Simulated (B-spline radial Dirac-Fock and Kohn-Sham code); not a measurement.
**Subshell cross sections of Bh⁶⁺, photon energy 137 eV**

System: Bh⁶⁺, 1s2 2s2 2p6 3s2 3p6 3d10 4s2 4p6 4d10 4f14 5s2 5p6 5d10 5f14 6s2 6p6 6d1 (predicted ground configuration).

The run's input, task.json:

```json
{"items": [{
  "Z": 107,
  "q": 6,
  "cfg": [[1, 0, 2], [2, 0, 2], [2, 1, 6], [3, 0, 2], [3, 1, 6], [3, 2, 10], [4, 0, 2], [4, 1, 6], [4, 2, 10], [4, 3, 14], [5, 0, 2], [5, 1, 6], [5, 2, 10], [5, 3, 14], [6, 0, 2], [6, 1, 6], [6, 2, 1]],
  "A": 270,
  "rrms": 5.9733,
  "do": ["binding", "quiet", "photo", "scan"],
  "hv": [25.6, 29.7, 34.5, 40.1, 74.0, 77.5, 137.0, 146.0, 360.0, 366.0, 545.0, 743.0, 1040.0, 1380.0, 1630.0, 2260.0, 7520.0, 8290.0, 9360.0, 16700.0, 50800.0, 63600.0, 77600.0, 152000.0]
}]}
```

Launch: `python xray_run.py task.json out`

These are calculated numbers from a B-spline atomic structure program; the model is independent-particle photoionisation in a Dirac-Hartree-Slater potential with a Latter tail, all multipoles, thresholds from Dirac-Fock ΔSCF. The asymmetry parameter β is from the dipole term alone. Kinetic energies are from the vacuum level. Open shells are spread statistically over j, without multiplet splitting.

The last column is dσ/dΩ = σ/(4π) · [1 − (β/2) P₂(cos θ)] at θ = 0° from the beam of unpolarised light.

```
subshell  electrons  binding (eV)  kinetic (eV)  σ (kb)     β  dσ/dΩ (kb/sr)
   5f5/2          6         117.7         19.26   11200  0.34            738
   5f7/2          8         113.7         23.27       ?     ?              ?
   6p3/2          4         113.3         23.65     272  0.28           18.6
   6d3/2        0.4         73.93         63.07    21.1  1.78          0.186
   6d5/2        0.6         71.60         65.40    24.8  1.87          0.124
```

Q: What are σ and β for 5f7/2?

A: σ = 13900 kb, the largest of all subshells and 55 % of the total, and β = 0.33, which gives dσ/dΩ = 926 kb/sr.

At such low photon energies correlation between channels can change these cross sections by tens of per cent.

Run: 5.2 s of CPU time on 1 thread of Intel(R) Xeon(R) 6975P-C (shared host), peak memory 0.47 GiB.
